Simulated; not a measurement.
Isolated molecules relaxed with PBE0-D4/def2-TZVP; ΔE leaves out vibrations. CBS: MP2 limit from def2 TZ/QZ plus the TZ coupled-cluster correction, frozen cores. This one scheme is used for every species. Functionals use def2-TZVPP. B3LYP here is the variant with VWN-RPA as its local correlation; programs differ in this. For Ga, Se outer-core shells are correlated without core-valence functions, which leaves a few kJ/mol of doubt a bond. Scalar relativity is left out up to krypton. One conformer a species, not always the lowest.

Reaction (ligand exchange at a Ga–S bond): `C[S][GaH][Cl]` + `C[SeH]` → `C[Se][GaH][Cl]` + CH₃SH

| level | ΔE (kJ/mol) | difference from CCSD(T)/CBS |
| --- | --- | --- |
| B3LYP-D4 | -15.7 | 0.5 |
| CAM-B3LYP-D4 | -14.4 | 1.8 |
| B2PLYP | -15.4 | 0.8 |
| revPBE | -14.4 | 1.8 |
| r2SCAN | -14.3 | 1.9 |
| B3LYP | -15.1 | 1.1 |
| RPA@PBE/def2-TZVPP | -15.7 | 0.5 |
| CCSD(T)/def2-SVP | -11.4 | 4.8 |
| HF/def2-TZVPP | -18.1 | -1.9 |
| HF/def2-QZVPP | -18.0 | -1.8 |
| CCSD(T)/CBS | -16.2 | 0 |

Largest T1 diagnostic among the species: 0.012.

At CCSD(T), def2-SVP lies +4.8 kJ/mol from the extrapolated value and def2-TZVPP +0.5 kJ/mol. Leaving LDA and LC-ωPBE aside and taking each functional with its dispersion term where it has one, the values, not all of them listed here, spread over 7.4 kJ/mol, from BHLYP-D4 to B97M-V.

CCSD(T)/CBS has its own doubt, a few kJ/mol and more with outer-core shells, so smaller differences from it don't rank the levels.

Wall times of runs on species here (6 to 8 atoms): PBE0-D4/def2-TZVPP single point (4 runs), 0.35 to 6 s each on 2 to 4 threads; PBE0-D4/def2-TZVP vibrational analysis (4 runs), 7.5 s to 2.1 min each on 2 to 4 threads, plus one NVIDIA H100 GPU for one of the runs. They ran on AMD EPYC 7R13 or Intel Xeon 6975P-C (where recorded). Some hosts and some GPUs were shared, so the times are rough. The program was a development build.
